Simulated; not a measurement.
Values are calculated unless marked as measured or tabulated.
The calcium ion Ca3+, configuration [Ne] 3s2 3p5.

Level of theory: Dirac Kohn-Sham, LDA (Slater exchange, Perdew-Wang correlation), spin-unpolarised, spherical densities, point nucleus; open shells fill j = l - 1/2 first (a radial shooting solver on a logarithmic mesh with Libxc functionals).

Energy parts (Ry):
part                       energy
total                 -1352.27865
kinetic                1362.22909
electron-nucleus      -3174.59660
Hartree                 526.81878
exchange-correlation    -66.72992

Orbitals (lengths in bohr, moments of r in powers of bohr; r(max) is where P^2 peaks; r(90%) holds 90 % of the orbital's charge):
orbital	occ.	eigenvalue (Ry)	r(90%)	r(max)	<r>
1s1/2	2	-292.0930	0.138	0.05039	0.07701
2s1/2	2	-32.97977	0.569	0.3006	0.3651
2p1/2	2	-27.39766	0.539	0.2450	0.3262
2p3/2	4	-27.12679	0.543	0.2470	0.3288
3s1/2	2	-5.81618	1.68	0.9808	1.125
3p1/2	2	-4.40859	1.83	1.019	1.201
3p3/2	3	-4.37680	1.84	1.025	1.208

The highest occupied level is 3p3/2 at -59.549 eV. The density falls to 0.001 e/bohr^3 at r = 2.81 bohr. For comparison, the ionisation energy in NIST's Atomic Spectra Database is 67.273 eV (semi-empirical). In exact Kohn-Sham theory the highest level is minus the ionisation energy, but local and semilocal functionals leave it too shallow, through self-interaction and a potential that decays too fast; potentials with the right tail come closer.

Beside tabulated values, note that spin-unpolarised runs miss the spin-polarisation part of the exchange energy of open shells.

Cost: the calculation behind this took 0.09 s (wall time) on one thread of Intel Xeon Platinum 8259CL. The host was shared with other jobs.
